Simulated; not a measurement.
Reactions of C₂H₅BrSi (`Br[SiH]1CC1`).

Computed with an electronic-structure code on PBE0-D4/def2-TZVP structures; ΔE is electronic, products minus reactants. CCSD(T)/CBS adds triple-zeta CCSD(T) − MP2 to the extrapolated MP2 energy (def2 sets, frozen cores). This one scheme is used for every species. DFT in def2-TZVPP. B3LYP here is the variant with VWN-RPA as its local correlation; programs differ in this. def2 core potentials past Kr. For Br, Zr outer-core shells are correlated without core-valence functions, which leaves a few kJ/mol of doubt a bond. Scalar relativity is left out up to krypton. Each species was taken in one conformer, which may not be the lowest.

```tsv
reaction	B3LYP-D4 (kcal/mol)	ωB97X-V (kcal/mol)	MP2/CBS(def2) (kcal/mol)	HF/CBS(def2) (kcal/mol)	CCSD(T)/CBS(def2) (kcal/mol)
`Br[SiH]1CC1` + PH₃ → `P[SiH]1CC1` + HBr	15.2	15.8	16.5	19.7	15.7
`Br[SiH]1CC1` + `BCC(F)Br` → `BC[SiH]1CC1` + `FC(Br)Br`	27.2	29.2	28.6	38.7	28.9
`Br[SiH]1CC1` + `CC(C)O[Si]F` → `F[Si]1(Br)CC1` + `CC(C)O[SiH]`	19.0	19.1	19.5	17.9	18.6
`Br[SiH]1CC1` + `[F][Zr]([Cl])([Cl])[Cl]` → `F[SiH]1CC1` + `[Cl][Zr]([Cl])([Cl])[Br]`	-3.7	-1.6	-6.0	-6.4	-4.9
`Br[SiH]1CC1` + `ClCC1CO1` → `Cl[Si]1(Br)CC1` + `CC1CO1`	-36.7	-36.2	-38.4	-36.6	-36.8
```

Largest T1 diagnostic: 0.016, for `[F][Zr]([Cl])([Cl])[Cl]`.

Wall times of runs on species here (2 to 14 atoms): PBE0-D4/def2-TZVPP single point (16 runs), 0.5 to 8.5 s each; CCSD(T)/def2-TZVPP single point (16 runs), 0.89 s to 9.5 min each. They ran on 2 to 4 threads of various AMD EPYC, Arm Neoverse and Intel Xeon processors (where recorded). Some hosts were shared with other jobs. The program was a development build.
